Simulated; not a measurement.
The numbers below are computed, except where a source is named.
All-electron atom: Bk LXII in [Kr].

Code: a radial shooting solver on a logarithmic mesh with Libxc functionals. Model: scalar-relativistic Kohn-Sham, PBE, spin-unpolarised, spherical densities, point nucleus.

Energy parts (hartree):
total: -29003.6698
kinetic: 35646.7015
electron-nucleus: -69199.6407
Hartree: 4921.2557
exchange-correlation: -371.9864

Orbitals (lengths in bohr, moments of r in powers of bohr):
1s: occ. 2; eigenvalue (hartree) -4998.236; <r^4> 1.460e-07; <1/r> 136.1
2s: occ. 2; eigenvalue (hartree) -1061.544; <r^4> 0.00001936; <1/r> 32.12
2p: occ. 6; eigenvalue (hartree) -887.9945; <r^4> 0.00001871; <1/r> 25.89
3s: occ. 2; eigenvalue (hartree) -366.0692; <r^4> 0.0006429; <1/r> 11.94
3p: occ. 6; eigenvalue (hartree) -318.0055; <r^4> 0.0007819; <1/r> 10.22
3d: occ. 10; eigenvalue (hartree) -281.4775; <r^4> 0.0005868; <1/r> 9.414
4s: occ. 2; eigenvalue (hartree) -174.9082; <r^4> 0.009118; <1/r> 5.764
4p: occ. 6; eigenvalue (hartree) -157.1501; <r^4> 0.01151; <1/r> 5.119

The highest occupied level is 4p at -4276.3 eV. For comparison, the ionisation energy in NIST's Atomic Spectra Database is 4202 eV (theoretical). In exact Kohn-Sham theory the highest level is minus the ionisation energy, but local and semilocal functionals leave it too shallow, through self-interaction and a potential that decays too fast; potentials with the right tail come closer. Summed over all electrons, <r^2> = 1.093 bohr^2, which gives a Langevin (diamagnetic) susceptibility term of -0.866 x 10^-6 cm^3/mol. The density falls to 0.001 e/bohr^3 at r = 0.75 bohr.

Beside tabulated values, note that scalar-relativistic runs lack spin-orbit coupling.

The run behind this needed 0.09 s (wall time) on one thread (processor not recorded).
